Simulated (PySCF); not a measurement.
## How methods differ on the ionisation energy of Cm⁸⁴⁺

Cm⁸⁴⁺ [Ne] 3s2 (1S) → Cm⁸⁵⁺ [Ne] 3s1 (2S), as a difference of total energies. All numbers are calculated (PySCF 2.14, scalar relativity by spin-free X2C-1e, in an uncontracted even-tempered set (16 s from 32 bohr⁻², ratio 2.5; 13 p from 42 bohr⁻², ratio 2.5; 4 d from 150 bohr⁻², ratio 2.7; 4 f from 230 bohr⁻², ratio 2.7)). Correlated levels: outer shells: 1s2 frozen; virtual orbitals above 40 to 60 times the deepest correlated orbital energy dropped. The calculations carry no spin-orbit coupling.

```csv
method,ionisation energy (eV)
UHF,13374.2
LDA,13380.0
PBE,13388.5
PBE0,13385.2
r2SCAN,13373.9
r2SCANh,13374.1
TPSS,13383.6
MP2 (outer shells),13377.2
SCS-MP2 (outer shells),13377.5
```

Question: How much does correlation contribute at MP2 (outer shells)?

Answer: 13377.2 − (13374.2) = 3.0 eV, measured against UHF.

Breit and QED terms and the two-electron picture change are absent.

For comparison: 13350 ± 200 eV (theoretical estimate listed by NIST; NIST Atomic Spectra Database, ionization energies).
